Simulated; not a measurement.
`[SiH3][OH+][Ga-]([Cl])([Cl])[Cl]`. The species carries charge 0 and has multiplicity 1.

```xyz
10

Si   -0.428   -0.026    1.577
O     0.111   -0.673    0.096
Ga    0.491    0.354   -1.634
Cl   -0.948    1.933   -1.393
Cl   -0.006   -1.281   -2.941
Cl    2.548    0.894   -1.430
H    -0.086   -1.034    2.606
H    -1.888    0.189    1.518
H     0.334    1.225    1.731
H    -0.128   -1.580   -0.131
```

Question: List the harmonic frequencies (cm⁻¹, unscaled) at PBE0-D4/def2-TZVP. (An estimate is asked.)

Answer: Computed: 28, 64, 108, 109, 126, 140, 151, 174, 295, 353, 370, 434, 445, 700, 707, 785, 934, 947, 964, 1045, 2257, 2278, 2310, 3828.

Question: Is this a minimum?

Answer: Yes, all 24 modes are real.

Question: Give the ideal-gas thermochemistry at 298.15 K and 1 bar (rigid rotor, harmonic oscillator; point group C1, symmetry number 1).

Answer: Zero-point energy 116.9 kJ/mol; H(298) − E = 147.5 kJ/mol; entropy 447.8 J/(mol·K), of which translation 176.4, rotation 127.8, vibration 143.7; G(298) − E = 14.0 kJ/mol. Modes under 100 cm⁻¹ are hindered rotations or soft bends, so the harmonic entropy is rough.

Question: And at 400, 500, 600, 800 and 1000 K?

Answer: 
```
T (K)  H − E (kJ/mol)  S (J/mol/K)  G − E (kJ/mol)
  400           163.3        493.2           -34.0
  500           180.1        530.7           -85.3
  600           197.9        563.2          -140.0
  800           235.7        617.4          -258.3
 1000           275.5        661.8          -386.3
```

Question: Rotational constants (cm⁻¹)?

Answer: 0.03735, 0.02647, 0.02512.

Wall-clock times of runs on this molecule (10 atoms): PBE0-D4/def2-TZVP relaxation, 2.2 min; PBE0-D4/def2-TZVP vibrational analysis, 6 min. They ran on 4 threads of Arm Neoverse V2. The hosts were shared, and the program was a development build.
